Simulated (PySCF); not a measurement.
Mapped SMILES: `[F:1][c:2]1[cH:3][cH:4][cH:5][cH:6][c:7]1[F:8]`. Each H is labelled by its parent atom.

How the numbers were obtained: coordinates at the PBE0-D3(BJ)/def2-SVP level, PBE0/pcSseg-1 with gauge-including orbitals, in PySCF 2.14.0 with density-fitted response routines (relativity neglected, fast rotation and ring inversion assumed for equivalent nuclei, a single conformation, in vacuum).

Chemical shifts δ = σref − σ; ¹³C, ¹H vs TMS; ¹⁹F vs CFCl3, all at this level.

```tsv
atoms	nucleus	count	δ (ppm)
C3/C6	¹³C	2	?
H(C3)/H(C6)	¹H	2	7.25
F1/F8	¹⁹F	2	-139.5
H(C4)/H(C5)	¹H	2	7.18
C4/C5	¹³C	2	129.1
C2/C7	¹³C	2	?
```

Question: Fill in the missing shifts.

Answer: 
- C2/C7: 158.5 ppm, aromatic carbon bearing fluorine; σ withdrawal by the attached heteroatom moves it downfield of the ring CH carbons
- C3/C6: 122.9 ppm, aromatic CH

Shifts are as computed. Against solution values, carbons near 30 ppm lie about +2 ppm off and those near 130 ppm about +5 ppm. Of 1211 compounds with measured shifts, 218 miss one by over three times the rms of a fit or turn the order of signals round; such compounds aren't used in these exercises. Unscaled 19F shifts against computed CFCl3 carry errors that often reach 10 to 50 ppm.

The PBE0/pcSseg-1 NMR shielding run behind this (12 atoms in its input) took 12 s (wall time) on one thread (processor not recorded).
